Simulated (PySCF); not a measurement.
The aim was a calculation of trifluoroacetic acid (C2HF3O2), singlet, geometry from GFN2-xTB with R2SCAN/6-31G (PySCF).

The PySCF input:
```python
from pyscf import gto, scf, dft

mol = gto.Mole()
mol.atom = '''
    O     1.581176   -0.848217    0.389000
    C     0.943471    0.232157   -0.010556
    O     1.424852    1.275906   -0.320080
    C    -0.590699   -0.048204   -0.025323
    F    -1.028069   -0.384854    1.192194
    F    -1.276336    1.018490   -0.423723
    F    -0.885622   -1.056682   -0.851740
    H     2.545399   -0.717810    0.413335
'''
mol.basis = '6-31g'
mol.charge = 0
mol.spin = 0
mol.verbose = 3
mol.build()

mf = dft.RKS(mol)
mf.xc = 'r2scan'
mf.max_cycles = 200
mf.conv_tol = 1e-2
mf.kernel()
```

It wrote (shortened):

```
<class 'pyscf.dft.rks.RKS'> does not have attributes  max_cycles
converged SCF energy = -526.394888964557
```

Question: Diagnose this run.

Answer: mf.max_cycles is no attribute (max_cycle is), and conv_tol is loose. The run ends without an error, but with the wrong result: -526.39489 Eh against -526.39569 Eh for the correct input (0.503 kcal/mol). Mend: drop both lines.
```diff
 mf.xc = 'r2scan'
-mf.max_cycles = 200
-mf.conv_tol = 1e-2
 mf.kernel()
```
